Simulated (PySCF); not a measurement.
Species: C₇H₁₂O.
Atom-mapped SMILES: `[CH3:1][C@@H:2]([CH:3]=[O:4])[CH:5]1[CH2:6][CH2:7][CH2:8]1`

Probes without a nucleus sit at each ring's centroid and 1 Å off its mean plane on both sides; NICS is minus the shielding there, NICSzz its component along the normal. Level: GIAO PBE0/pcSseg-1 (PySCF, non-relativistic, gas phase) on the GFN2-xTB geometry, one conformer.

Ring bond lengths (Å), with Mayer bond orders in brackets: C5–C6 1.540 (1.00), C6–C7 1.536 (1.05), C7–C8 1.536 (1.05), C8–C5 1.539 (1.00).

Task: What do the NICS probes read (ppm)?

Result: 
```tsv
ring	type	NICS(0)	NICS(1), two faces	NICS(1)zz, two faces	rms pucker (Å)	centre to ring atoms, mean (Å)
C5–C6–C7–C8	4-membered carbocycle; formal bonds all single	0.8	0.1 / -0.2	4.3 / 5.2	0.07	1.09
```

Task: What can be read from them?

Result: 
- C5–C6–C7–C8: mean NICS(1)zz 4.8 ppm, deshielded. C5, C6, C7, C8 have four or more neighbours, and the NICS criterion for π rings isn't applied.

Task: How shielded are the nuclei of the rings and their hydrogens (means over atoms taken as equivalent)?

Result: 
```csv
atoms,environment,σ isotropic (ppm),"principal values of the symmetric part, first atom (ppm)"
C5,four-membered-ring carbon,151.9,"137.2, 152.7, 165.7"
C6,four-membered-ring carbon,159.8,"148.7, 149.8, 181.0"
C7,four-membered-ring carbon,170.2,"160.1, 167.8, 182.7"
C8,four-membered-ring carbon,161.4,"149.7, 152.0, 182.3"
H on C5,methine hydrogen,29.50,"26.1, 29.9, 32.4"
H on C6,methylene hydrogen,29.91,"26.5, 29.5, 33.7"
H on C6,methylene hydrogen,29.45,"25.7, 27.4, 35.2"
H on C7,methylene hydrogen,29.68,"26.6, 26.9, 35.5"
H on C7,methylene hydrogen,29.83,"26.0, 26.7, 36.7"
H on C8,methylene hydrogen,29.82,"26.0, 29.4, 34.1"
H on C8,methylene hydrogen,29.79,"26.2, 27.3, 35.9"
```

Conformer computed: `[CH3:1][C@@H:2]([CH:3]=[O:4])[CH:5]1[CH2:6][CH2:7][CH2:8]1`: C1–C2–C3–O4 -130°, C1–C2–C5–C6 70°.

Time and hardware: the PBE0/pcSseg-1 NMR shielding run behind this (20 atoms in its input) needed 30 s (wall time) on one thread (processor not recorded).
